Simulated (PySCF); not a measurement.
C$_{3}$H$_{8}$AlClO (SMILES C[CH2][Al]([Cl])[O]C), singlet, geometry from GFN2-xTB (such geometries of metal compounds can be far from the true shape).

The PySCF input:
```python
from pyscf import gto, scf, dft, solvent

mol = gto.M(
    atom='''
Al   -0.06718380    0.03570636   -0.03639241
Cl   -0.42032704   -0.08759106    1.96542874
C     1.67649971   -0.50626934   -0.87888482
C     2.70077162   -1.06276347    0.11273284
H     2.10454818    0.35611887   -1.40195587
H     1.48222431   -1.24706446   -1.66216073
H     2.31894410   -1.95447990    0.60590428
H     2.93104347   -0.33124191    0.88490531
H     3.62919855   -1.32529746   -0.39561502
O    -1.25188920    0.60761841   -1.03352420
C    -2.21410001    1.07798257   -1.93172062
H    -2.19662150    0.47882665   -2.84501773
H    -3.20803923    1.01386504   -1.48286128
H    -2.00626300    2.11949244   -2.18695717
''',
    basis='6-31g',
    verbose=3,
)

mf = dft.RKS(mol)
mf.xc = 'b3lyp'
mf = mf.PCM()
mf.with_solvent.method = 'IEF-PCM'
mf.with_solvent.eps = 46.826
mf.kernel()
```

Task: What does this run give for the nuclear repulsion energy, number of basis functions, Mulliken (on the basis functions themselves) charges in atom order?

Result: 
```yaml
nuclear_repulsion_energy: 342.0592 Eh
number_of_basis_functions: 78
Mulliken (on the basis functions themselves) charges in atom order: Al1 1.13, Cl2 -0.38, C3 -0.59, C4 -0.41, H5 0.17, H6 0.17, H7 0.15, H8 0.15, H9 0.14, O10 -0.86, C11 -0.10, H12 0.15, H13 0.15, H14 0.15
```
